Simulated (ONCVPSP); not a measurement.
# Pseudopotential generation for No: ONCV, PBEsol, scalar-relativistic.

Input for ONCVPSP 4.0.1:

```
# ATOM AND REFERENCE CONFIGURATION
# atsym  z   nc   nv     iexc    psfile
  No 102.00   13    4  -116133      upf
#
#   n    l    f
    1    0    2.00
    2    0    2.00
    2    1    6.00
    3    0    2.00
    3    1    6.00
    3    2   10.00
    4    0    2.00
    4    1    6.00
    4    2   10.00
    4    3   14.00
    5    0    2.00
    5    1    6.00
    5    2   10.00
    5    3   14.00
    6    0    2.00
    6    1    6.00
    7    0    1.00
#
# PSEUDOPOTENTIAL AND OPTIMIZATION
# lmax
    3
#
#   l,   rc,      ep,       ncon, nbas, qcut
    0    2.30    0.00    3    6    5.00
    1    1.85    0.00    4    8    6.60
    2    1.80    0.24    4    9    4.80
    3    0.95    0.00    4    9   13.20
#
# LOCAL POTENTIAL
# lloc, lpopt,  rc(5),   dvloc0
    4    5    0.70    0.00
#
# VANDERBILT-KLEINMAN-BYLANDER PROJECTORs
# l, nproj, debl
    0    2    0.70
    1    2    0.40
    2    2    2.70
    3    2    0.30
#
# MODEL CORE CHARGE
# icmod, fcfact, rcfact
    0    0.00    0.00
#
# LOG DERIVATIVE ANALYSIS
# epsh1, epsh2, depsh
   -4.00    5.00    0.02
#
# OUTPUT GRID
# rlmax, drl
    6.00    0.01
#
# TEST CONFIGURATIONS
# ncnf
    4
# nvcnf
#   n    l    f
    4
    5    3   14.00
    6    0    2.00
    6    1    6.00
    7    0    2.00
#
    4
    5    3   14.00
    6    0    2.00
    6    1    6.00
    7    0    0.00
#
    4
    5    3   13.00
    6    0    2.00
    6    1    6.00
    7    0    0.00
#
    5
    5    3   14.00
    6    0    2.00
    6    1    6.00
    7    0    1.00
    7    1    1.00
#
```

Command:

```bash
oncvpsp.x < No.dat > No.out
```

Output (shortened: citation, most of the input echo, consistency checks and plot data are left out):

```
ONCVPSP  (Optimized Norm-Conservinng Vanderbilt PSeudopotential)
scalar-relativistic version 4.0.1

#   n    l    f        energy (Ha)
    1    0    2.00    -5.5283865E+03
    2    0    2.00    -1.0772323E+03
    2    1    6.00    -8.5468657E+02
    3    0    2.00    -2.8063119E+02
    3    1    6.00    -2.2036617E+02
    3    2   10.00    -1.7689613E+02
    4    0    2.00    -7.5666720E+01
    4    1    6.00    -5.6108706E+01
    4    2   10.00    -3.9545370E+01
    4    3   14.00    -2.3005906E+01
    5    0    2.00    -1.7672489E+01
    5    1    6.00    -1.1365076E+01
    5    2   10.00    -5.6397588E+00
    5    3   14.00    -4.7189210E-01
    6    0    2.00    -2.6160598E+00
    6    1    6.00    -1.2029719E+00
    7    0    1.00    -3.5929402E-01

Reference configufation results
  iterations    38
  all-electron total energy (Ha)   -3.65838103D+04

Begin loop to  construct optimized pseudo wave functions
and semi-local pseudopoentials for all angular momenta

Calculating optimized projector #   1

 for l=   0

    Fraction of norm inside rc  0.988635
    Optimizing pswf for qcut=   5.01 a_B^-1,  ecut=  12.54 Ha
    Residual kinetic energy error=  2.57D-06 Ha

    Energy error per electron        Cutoff
         Ha          eV             Ha
         0.01000     0.27211        3.76
         0.00100     0.02721        5.11
         0.00010     0.00272        8.51
         0.00001     0.00027       11.16

Calculating optimized projector #   2

 for l=   0

    Fraction of norm inside rc  0.148568
    Optimizing pswf for qcut=   5.01 a_B^-1,  ecut=  12.54 Ha
    Residual kinetic energy error=  1.08D-05 Ha

    Energy error per electron        Cutoff
         Ha          eV             Ha
         0.01000     0.27211        3.18
         0.00100     0.02721        6.91
         0.00010     0.00272       10.42
         0.00001     0.00027       12.92

WARNING wellstate: negative energy specified for n= 7 l=  1
WARNING scattering state with energy  0.25000000
WARNING will be used for the first projector

   Wellstate for l =  1  n =  7
     eigenvalue =   0.2500
     asymptotic potential =   0.7500
     half-point radius =  3.2839

Calculating optimized projector #   1

 for l=   1

    Fraction of norm inside rc  0.744361
    Optimizing pswf for qcut=   6.60 a_B^-1,  ecut=  21.75 Ha
    Residual kinetic energy error=  2.17D-05 Ha

    Energy error per electron        Cutoff
         Ha          eV             Ha
         0.01000     0.27211       11.83
         0.00100     0.02721       16.40
         0.00010     0.00272       19.61
         0.00001     0.00027       32.73

Calculating optimized projector #   2

 for l=   1

    Fraction of norm inside rc  0.109786
    Optimizing pswf for qcut=   6.60 a_B^-1,  ecut=  21.75 Ha
    Residual kinetic energy error=  2.13D-05 Ha

    Energy error per electron        Cutoff
         Ha          eV             Ha
         0.01000     0.27211       10.11
         0.00100     0.02721       16.05
         0.00010     0.00272       19.62
         0.00001     0.00027       24.72

WARNING wellstate: moderately localized bound state found for n= 6 l=  2
WARNING scattering state with energy  0.05000000
WARNING will be used for the first projector

   Wellstate for l =  2  n =  7
     eigenvalue =   0.0500
     asymptotic potential =   0.5500
     half-point radius = 10.0540

   Wellstate for l =  2  n =  8
     eigenvalue =   2.7500
     asymptotic potential =   3.2500
     half-point radius =  3.4822

Calculating optimized projector #   1

 for l=   2

    Fraction of norm inside rc  0.073779
    Optimizing pswf for qcut=   4.79 a_B^-1,  ecut=  11.47 Ha
    Residual kinetic energy error=  6.71D-05 Ha

    Energy error per electron        Cutoff
         Ha          eV             Ha
         0.01000     0.27211        4.18
         0.00100     0.02721        6.19
         0.00010     0.00272        8.60
         0.00001     0.00027       55.22

Calculating optimized projector #   2

 for l=   2

    Fraction of norm inside rc  0.102273
    Optimizing pswf for qcut=   4.79 a_B^-1,  ecut=  11.47 Ha
    Residual kinetic energy error=  7.85D-04 Ha

    Energy error per electron        Cutoff
         Ha          eV             Ha
         0.01000     0.27211        7.13
         0.00100     0.02721       10.23
         0.00010     0.00272       42.01
         0.00001     0.00027      115.50

WARNING wellstate: negative energy specified for n= 6 l=  3
WARNING scattering state with energy  0.25000000
WARNING will be used for the first projector

   Wellstate for l =  3  n =  6
     eigenvalue =   0.2500
     asymptotic potential =   0.7500
     half-point radius =  6.6192

Calculating optimized projector #   1

 for l=   3

    Fraction of norm inside rc  0.502622
    Optimizing pswf for qcut=  13.21 a_B^-1,  ecut=  87.21 Ha
    Residual kinetic energy error=  9.56D-04 Ha

    Energy error per electron        Cutoff
         Ha          eV             Ha
         0.01000     0.27211       72.96
         0.00100     0.02721       87.72
         0.00010     0.00272      327.86
         0.00001     0.00027      395.72

Calculating optimized projector #   2

 for l=   3

    Fraction of norm inside rc  0.014572
    Optimizing pswf for qcut=  13.21 a_B^-1,  ecut=  87.21 Ha
    Residual kinetic energy error=  3.30D-05 Ha

    Energy error per electron        Cutoff
         Ha          eV             Ha
         0.01000     0.27211       47.05
         0.00100     0.02721       66.22
         0.00010     0.00272       80.77
         0.00001     0.00027      115.59

Construct Vanderbilt / Kleinmman-Bylander projectors

B matrix Hermiticity error, ll=   0
   1   2    3.1209E-04

  Orthonormal projector coefficients  3.5090E+01  1.5092E+00

B matrix Hermiticity error, ll=   1
   1   2    2.0890E-04

  Orthonormal projector coefficients  2.0707E+01  1.2605E+00

B matrix Hermiticity error, ll=   2
   1   2    1.2790E-04

  Orthonormal projector coefficients  1.2826E+01  9.0084E-01

B matrix Hermiticity error, ll=   3
   1   2    7.9786E-05

  Orthonormal projector coefficients  1.2297E+02  9.3439E+00

Pseudoatom total energy -204.736647

Diagnostic tests using Vanderbilt-Kleinman-Bylander pseudopotentials
  1 or more projectors used as specified by nproj input data

   l    rcore       rmatch      e in        delta e   norm test  slope test

   0   2.3001796   2.3700180  -2.6160598   0.0000027   1.0001808   1.0001625
   0   2.3001796   2.3700180  -0.3592940   0.0000069   0.9999362   0.9998630

   1   1.8545325   1.9108401  -1.2029719  -0.0000046   1.0001261   1.0001389
   1   1.8545325   1.9108401   0.2500000   0.0000048   1.0003548   1.0003548

   2   1.8106834   1.8656597   0.0500000   0.0000113   1.0001698   1.0001698
   2   1.8106834   1.8656597   2.7500000   0.0000049   1.0004142   1.0004142

   3   0.9546817   0.9836679  -0.4718921   0.0002902   1.0003537   1.0004822
   3   0.9546817   0.9836679   0.2500000   0.0003914   1.0006319   1.0006319

 Testing for bound ghosts
   n   l    E NL Schr. Eq   E Basis Diag.   E Cutoff

       0                      -29.965511     24.60  WARNING - GHOST(-)
   1   0       -2.616057       -2.615623     24.60
       0                       -0.436796     24.60  WARNING - GHOST(-)
   2   0       -0.359287       -0.351396     24.60

       1                      -21.060106     88.08  WARNING - GHOST(-)
   2   1       -1.202976       -1.202911     88.08

       2                       -6.530167    134.80  WARNING - GHOST(-)
   3   2       -0.220247       -0.189892    134.80

   4   3       -0.471602       -0.450712    540.81

 Testing for highly-localized positive-energy ghosts
       l    <radius>/rc     E Basis Diag.   E Cutoff

       1        0.986052        7.664389     88.08  WARNING - GHOST(+)

       3        0.345237      449.793472    540.81  WARNING - GHOST(+)

Test configuration 0

   n   l     f        eae           eps        diff
   1   0  2.0000-5528.38645377
   2   0  2.0000-1077.23234421
   2   1  6.0000 -854.68656757
   3   0  2.0000 -280.63118717
   3   1  6.0000 -220.36616549
   3   2 10.0000 -176.89612928
   4   0  2.0000  -75.66671997
   4   1  6.0000  -56.10870620
   4   2 10.0000  -39.54537036
   4   3 14.0000  -23.00590642
   5   0  2.0000  -17.67248881
   5   1  6.0000  -11.36507629
   5   2 10.0000   -5.63975876
   5   3 14.0000   -0.47189210   -0.47160186    2.90D-04
   6   0  2.0000   -2.61605982   -2.61605717    2.65D-06
   6   1  6.0000   -1.20297187   -1.20297644   -4.57D-06
   7   0  1.0000   -0.35929402   -0.35928716    6.86D-06

    Total energies and differences
      AE_ref= -3.65838103D+04  AE_tst= -3.65838103D+04  dif=  0.00D+00
      PS_ref= -2.04736647D+02  PS_tst= -2.04736647D+02  dif= -1.08D-12
      PSP excitation error=  1.08D-12

Test configuration 1

psatom: WARNING lschvkbb convergence error n,l,iter=   2   0  50
ea(ii),et,emin,emax -1.658687E-01 -1.824556E-01 -1.824556E-01 -1.824556E-01
run_config: WARNING for fully non-local PS atom, stg. 1
 WARNING no output for configuration 2

Test configuration 2

   n   l     f        eae           eps        diff
   1   0  2.0000-5528.68566871
   2   0  2.0000-1077.53006487
   2   1  6.0000 -854.98427787
   3   0  2.0000 -280.92764687
   3   1  6.0000 -220.66260776
   3   2 10.0000 -177.19259966
   4   0  2.0000  -75.96335785
   4   1  6.0000  -56.40537446
   4   2 10.0000  -39.84202607
   4   3 14.0000  -23.30242762
   5   0  2.0000  -17.96927260
   5   1  6.0000  -11.66215678
   5   2 10.0000   -5.93733777
   5   3 14.0000   -0.76991086   -0.77008232   -1.71D-04
   6   0  2.0000   -2.91651274   -2.91579743    7.15D-04
   6   1  6.0000   -1.50073939   -1.50032527    4.14D-04

    Total energies and differences
      AE_ref= -3.65838103D+04  AE_tst= -3.65833384D+04  dif=  4.72D-01
      PS_ref= -2.04736647D+02  PS_tst= -2.04264458D+02  dif=  4.72D-01
      PSP excitation error= -2.97D-04

Test configuration 3

   n   l     f        eae           eps        diff
   1   0  2.0000-5529.29801123
   2   0  2.0000-1078.15158353
   2   1  6.0000 -855.60553891
   3   0  2.0000 -281.55867272
   3   1  6.0000 -221.29370781
   3   2 10.0000 -177.82346428
   4   0  2.0000  -76.59306804
   4   1  6.0000  -57.03469505
   4   2 10.0000  -40.47135183
   4   3 14.0000  -23.93280336
   5   0  2.0000  -18.59609936
   5   1  6.0000  -12.28519756
   5   2 10.0000   -6.55299118
   5   3 13.0000   -1.34906084   -1.34923670   -1.76D-04
   6   0  2.0000   -3.47502449   -3.48786533   -1.28D-02
   6   1  6.0000   -2.01059863   -2.01001270    5.86D-04

    Total energies and differences
      AE_ref= -3.65838103D+04  AE_tst= -3.65822823D+04  dif=  1.53D+00
      PS_ref= -2.04736647D+02  PS_tst= -2.03210021D+02  dif=  1.53D+00
      PSP excitation error=  1.36D-03

Test configuration 4

   n   l     f        eae           eps        diff
   1   0  2.0000-5528.20432374
   2   0  2.0000-1077.05049686
   2   1  6.0000 -854.50470369
   3   0  2.0000 -280.44961740
   3   1  6.0000 -220.18459801
   3   2 10.0000 -176.71455762
   4   0  2.0000  -75.48517047
   4   1  6.0000  -55.92715411
   4   2 10.0000  -39.36382194
   4   3 14.0000  -22.82438054
   5   0  2.0000  -17.49096777
   5   1  6.0000  -11.18351254
   5   2 10.0000   -5.45812379
   5   3 14.0000   -0.29021623   -0.28981953    3.97D-04
   6   0  2.0000   -2.43424094   -2.43417623    6.47D-05
   6   1  6.0000   -1.02116493   -1.02104124    1.24D-04
   7   0  1.0000   -0.19824958   -0.19822577    2.38D-05
   7   1  1.0000   -0.06052024   -0.06051117    9.07D-06

    Total energies and differences
      AE_ref= -3.65838103D+04  AE_tst= -3.65839326D+04  dif= -1.22D-01
      PS_ref= -2.04736647D+02  PS_tst= -2.04858998D+02  dif= -1.22D-01
      PSP excitation error=  7.18D-05
```

Note: ghosts flagged at negative energy: s at -815.4 eV, s at -11.9 eV, p at -573.1 eV, d at -177.7 eV; GHOST(+) flagged for p at 208.6 eV. A true bound ghost makes a file unfit for plane-wave use.

The run took about 6.6 s on one core of a shared server CPU.
